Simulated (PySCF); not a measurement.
## Spinor energies of Ac⁵⁸⁺ (actinium, charge +58)

Start: [Ar] 3d10 4s2 4p1; 4p1/2 filled at m_j = +1/2. Calculated with PySCF 2.14 in an even-tempered Gaussian basis (16 s from 9.9 bohr⁻², ratio 2.8; 13 p from 13 bohr⁻², ratio 2.8; 8 d from 23 bohr⁻², ratio 2.8; 4 f from 52 bohr⁻², ratio 3): generalised Hartree-Fock with the X2C-1e Hamiltonian and a Gaussian nucleus; one run each with spin-orbit coupling (SO) switched off, then screened by Boettger's factors.

```csv
spinor shell,electrons,"ε, spin-free (eV)","ε, screened SO (eV)",weight of nominal j (screened SO),"rms radius, screened SO (bohr)"
1s1/2,2,-110872.3,-110805.9,1.000,0.0161
2s1/2,2,-23399.3,-23377.1,1.000,0.0649
2p1/2,2,-20240.2,-22632.7,1.000,0.0545
2p3/2,4,-20240.2,-19363.8,1.000,0.0636
3s1/2,2,-8275.4,-8267.1,1.000,0.164
3p1/2,2,-7368.6,-7942.5,1.000,0.155
3p3/2,4,-7368.6,-7150.5,1.000,0.172
3d3/2,4,-6560.2,-6655.2,1.000,0.148
3d5/2,6,-6560.2,-6490.1,1.000,0.153
4s1/2,2,-3999.0,-3996.5,1.000,0.338
4p1/2,1,-3693.8,-3883.6,1.000,0.326
```

```tsv
quantity	spin-free	screened SO
E (hartree)	-22918.82768	-22989.51022
M_J	1/2	1/2
⟨J²⟩	1.128	0.751
⟨L²⟩	2.002	2.121
⟨S²⟩	0.751	0.870
```

Each row is a mean over spinors that exchange with the open shell spreads, by up to 9.472 eV (3p1/2).

Breit and QED terms are absent; they matter most for the inner s and p1/2 levels.

Densities and radii are taken from the X2C orbitals without a picture-change correction, which distorts them close to the nucleus.

Without spin-orbit coupling the j labels of p, d and f shells carry no meaning; the spin-free column gives the mean over the occupied spinors of each nl shell, and its ⟨J²⟩ belongs to a mixture of degenerate components.
